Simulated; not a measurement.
Program: an electronic-structure code.

input.yaml

```yaml
crystal:
  periodic: [false, false, false]
  atoms:
    - { symbol: "N", position_ang: [0.806221, -2.936008, -1.022297] }
    - { symbol: Si, position_ang: [1.250549, -1.710327, 0.160346] }
    - { symbol: Si, position_ang: [-0.566994, -0.234641, 0.362967] }
    - { symbol: Si, position_ang: [-0.694716, 1.771899, -0.832945] }
    - { symbol: C, position_ang: [-0.893906, 2.585266, 0.890822] }
    - { symbol: S, position_ang: [-0.289787, 1.218666, 1.990566] }
    - { symbol: H, position_ang: [1.559305, -3.559293, -1.30783] }
    - { symbol: H, position_ang: [0.000832, -3.50767, -0.776143] }
    - { symbol: H, position_ang: [1.623792, -2.210993, 1.535119] }
    - { symbol: H, position_ang: [2.434925, -0.975333, -0.389414] }
    - { symbol: H, position_ang: [-1.855907, -1.006319, 0.494364] }
    - { symbol: H, position_ang: [0.620335, 2.147259, -1.448984] }
    - { symbol: H, position_ang: [-1.791023, 2.06128, -1.818749] }
    - { symbol: H, position_ang: [-0.28394, 3.486448, 1.056243] }
    - { symbol: H, position_ang: [-1.941486, 2.819166, 1.135336] }
basis:
  gaussian: { orbitals: cc-pVDZ }
hamiltonian:
  xc: pbe0
neb:
  order_check: false
  images: 9
  f_tol: 0.05
  max_iterations: 8
  initial_path: linear
  final_atoms:
    - { symbol: "N", position_ang: [1.05946918, -3.05719349, -0.901472] }
    - { symbol: Si, position_ang: [1.25456253, -1.76843386, 0.28218774] }
    - { symbol: Si, position_ang: [-0.55231419, -0.25503211, 0.46122088] }
    - { symbol: Si, position_ang: [-0.68861509, 1.68234477, -0.84799296] }
    - { symbol: C, position_ang: [-0.86750552, 2.59948404, 0.82380822] }
    - { symbol: S, position_ang: [-0.25832009, 1.29622314, 1.99558455] }
    - { symbol: H, position_ang: [1.00020945, -2.75225494, -1.87070993] }
    - { symbol: H, position_ang: [0.28702023, -3.69618846, -0.725024] }
    - { symbol: H, position_ang: [1.46325573, -2.41775519, 1.61869026] }
    - { symbol: H, position_ang: [2.47374995, -0.98420477, -0.09798925] }
    - { symbol: H, position_ang: [-1.85597057, -0.99375944, 0.6389931] }
    - { symbol: H, position_ang: [0.61988707, 2.0194677, -1.5011473] }
    - { symbol: H, position_ang: [-1.7918837, 1.91981037, -1.84071558] }
    - { symbol: H, position_ang: [-0.25349693, 3.50660433, 0.93004033] }
    - { symbol: H, position_ang: [-1.91184804, 2.85028791, 1.06392694] }
  optimiser: quickmin
```

Run as:

```bash
$ dft run input.yaml --threads 2 --pin off --max-ram 3072MiB --backend cpu --events-out ev --progress --plain --runs-dir out
```

Problem. What happens when this is run?

Solution. The program refused the input.

```
Error: YAML parse error: error: line 45 column 14: unknown variant `quickmin`, expected one of quadratic_models, fire, lbfgs
  --> <input>:45:14
   |
43 |     - { symbol: H, position_ang: [-0.25349693, 3.50660433, 0.93004033] }
44 |     - { symbol: H, position_ang: [-1.91184804, 2.85028791, 1.06392694] }
45 |   optimiser: quickmin
   |              ^ unknown variant `quickmin`, expected one of quadratic_models, fire, lbfgs
```

Timing: the PBE0/cc-pVDZ path search behind this (15 atoms in its input) lasted 0.02 s of wall time on 2 threads of Arm Neoverse V2. The host was shared, and the program was a development build.
